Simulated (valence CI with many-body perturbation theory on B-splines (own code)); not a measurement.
Md LXIII: magnetic and hyperfine properties of the levels

Calculated by relativistic CI+MBPT: three valence electrons over a frozen Dirac-Fock core [Kr], a basis of 9 s, 9 p, 10 d, 8 f, 5 g, 3 h, 1 i functions for each j, with the one-electron correlation potential Σ1 (screened to all orders), the two-electron term Σ2, the three-electron term Σ3, Breit, model QED; selected single and double excitations, second order for the rest (own B-spline code, finite nucleus).

The last digits are not significant, and no measured levels were compared; by estimate large intervals hold to a few tenths of a per cent, small ones and those within an open d or f shell to about a per cent. The list stops below the first excitations out of the core. Only levels of the ground parity were solved; by the run's estimate the other parity begins above the list, which can be wrong where configurations are misplaced.

A/g_I is the dipole constant over the nuclear g factor μ/I (μ in nuclear magnetons, uniformly magnetised nucleus), B/Q the quadrupole constant per barn. Both hold the static response of the core; the bare values leave it out. Large factors of s and p1/2 electrons are usually good to 5 to 10 %; those of open d and f shells near neutrality can be off by tens of per cent, and small factors of p3/2, d and f electrons come from cancelling terms and can be off by a factor of two or in sign, in half-filled shells by more. B is blank for J = 1/2, where it vanishes, and for nearly pure S terms. Energies count from the lowest level.

Levels are named by their leading jj configuration (3d3/2^4 stands for four electrons in 3d with j = 3/2), which in mixed levels can hold well under half, so a name can repeat and another be missing. Letters in brackets count levels of one name in rising energy.

```csv
Level,E (cm⁻¹),g,A/g_I (MHz),A/g_I bare,B/Q (MHz/b),B/Q bare
(4d3/2^3) J=3/2,0,0.758,102000,100000,-77300,-75100
(4d3/2^2 4d5/2) J=5/2 [a],724320,1.060,55900,56200,-42400,-41400
(4d3/2^2 4d5/2) J=3/2,750410,1.149,43900,44900,-9060,-8720
(4d3/2^2 4d5/2) J=9/2,774860,1.021,64400,64500,78900,75800
(4d3/2^2 4d5/2) J=7/2,777790,1.028,62500,62600,33500,32100
(4d3/2^2 4d5/2) J=1/2,778260,1.767,-53800,-48100,,
(4d3/2^2 4d5/2) J=5/2 [b],897000,1.196,37100,38400,128000,124000
(4d3/2 4d5/2^2) J=7/2 [a],1490700,1.140,42300,43200,-17300,-16900
(4d3/2 4d5/2^2) J=9/2,1517800,1.127,46600,47500,15400,14400
(4d3/2 4d5/2^2) J=3/2 [a],1538000,1.091,54100,54700,-68300,-66000
(4d3/2 4d5/2^2) J=1/2,1553400,1.551,-28800,-25000,,
(4d3/2 4d5/2^2) J=5/2 [a],1553900,1.337,9000,11300,74000,71500
(4d3/2 4d5/2^2) J=11/2,1563500,1.081,53500,54000,146000,141000
(4d3/2 4d5/2^2) J=7/2 [b],1603800,1.072,56100,56500,30800,30100
(4d3/2 4d5/2^2) J=5/2 [b],1606500,1.067,58300,58800,-26200,-25300
(4d3/2 4d5/2^2) J=3/2 [b],1705700,0.844,94500,93200,99100,95900
```

The run behind this took 52 s of wall time on one thread of Arm Neoverse V2. The host was shared with other jobs, which can slow a run.
